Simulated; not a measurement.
All-electron atom: Po2+ in [Hg] 6p1.75 7p0.25 (fractional occupations, a model configuration). Calculated with a radial shooting solver on a logarithmic mesh with Libxc functionals: Dirac Kohn-Sham, PBEsol, spin-unpolarised, spherical densities, point nucleus; open shells fill j = l - 1/2 first.

Unscreened Slater integrals over Kohn-Sham orbitals (hartree). Large and small components are both included. Empty in this configuration: 6p3/2.

integral             value
F0(7p1/2,7p1/2)    0.16444
F0(7p1/2,6p1/2)    0.20462
G0(7p1/2,6p1/2)   0.011536
F0(7p1/2,6s1/2)    0.20835
G1(7p1/2,6s1/2)   0.019619
F0(7p1/2,5d5/2)    0.21716
G3(7p1/2,5d5/2)  0.0089473
F0(7p1/2,6p3/2)    0.20172
G2(7p1/2,6p3/2)   0.017108
F0(6p1/2,6p1/2)    0.39377
F0(6p1/2,6s1/2)    0.42102
G1(6p1/2,6s1/2)    0.28386
F0(6p1/2,5d5/2)    0.47642
G3(6p1/2,5d5/2)   0.063966
F0(6p1/2,6p3/2)    0.37224
G2(6p1/2,6p3/2)    0.19702
F0(6s1/2,6s1/2)    0.45695
F0(6s1/2,5d5/2)    0.53756
G2(6s1/2,5d5/2)    0.11321
F0(6s1/2,6p3/2)    0.39369
G1(6s1/2,6p3/2)    0.23491
F0(5d5/2,5d5/2)    0.75969
F2(5d5/2,5d5/2)    0.39894
F4(5d5/2,5d5/2)    0.26764
F0(5d5/2,6p3/2)    0.43524
F2(5d5/2,6p3/2)    0.13847
G1(5d5/2,6p3/2)   0.049039
G3(5d5/2,6p3/2)   0.043448
F0(6p3/2,6p3/2)    0.35481
F2(6p3/2,6p3/2)    0.19429

Timing: the run behind this took 0.21 s (wall time) on one thread (processor not recorded).
